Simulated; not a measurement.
Reactions of CH₈OSSi₂, SMILES `C[SiH](O)S[SiH3]`.

Gas-phase electronic energies from the program, PBE0-D4/def2-TZVP geometries. CCSD(T)/CBS adds triple-zeta CCSD(T) − MP2 to the extrapolated MP2 energy (def2 sets, frozen cores). This one scheme is used for every species. Elements past krypton have def2 core potentials. For Se, Zr outer-core shells are correlated without core-valence functions, which leaves a few kJ/mol of doubt a bond. Scalar relativity is left out up to krypton. Each species was taken in one conformer, which may not be the lowest. Close contacts that the SMILES don't draw, and that count in the energies: H···Zr 2.72 Å in `C[Se][Zr]([F])([F])[Cl]`.

Task: Order these by ΔE at CCSD(T)/CBS, lowest first. (Estimate.)
A. `C[SiH](O)S[SiH3]` + `[F][Zr]([F])([Cl])[SeH]` → `C[Se][Zr]([F])([F])[Cl]` + `O[SiH2]S[SiH3]`
B. `C[SiH](O)S[SiH3]` + `BO` → `C[SiH](O)BO` + `[SiH3]S`
C. `C[SiH](O)S[SiH3]` + silanol → `C[SiH](O)O[SiH3]` + `[SiH3]S`
D. `C[SiH](O)S[SiH3]` + H₂ → `C[SiH2]S[SiH3]` + H₂O
E. `C[SiH](O)S[SiH3]` + `OC(F)(F)Cl` → `COC(F)(F)Cl` + `O[SiH2]S[SiH3]`
F. `C[SiH](O)S[SiH3]` + H–F → `C[SiH](O)F` + `[SiH3]S`
G. `C[SiH](O)S[SiH3]` + `N[SiH](O)F` → `C[Si@H](O)N[Si@@H](O)F` + `[SiH3]S`
H. `C[SiH](O)S[SiH3]` + `C[SiH2]O` → `C[SiH2]O[SiH3]` + `C[SiH](O)S`

Result: F (-0.80 eV), C (-0.56 eV), H (-0.46 eV), G (-0.03 eV), A (+0.60 eV), D (+0.86 eV), E (+0.97 eV), B (+1.19 eV).

Largest T1 diagnostic: 0.016, for `[F][Zr]([F])([Cl])[SeH]`.

Wall times of runs on species here: PBE0-D4/def2-TZVP vibrational analysis (19 runs), 0.15 s to 6.1 min each. They ran on 2 to 4 threads of various AMD EPYC, Arm Neoverse and Intel Xeon processors (where recorded), plus one NVIDIA H100 GPU for one of the runs. Some shared hosts and GPUs; development build.
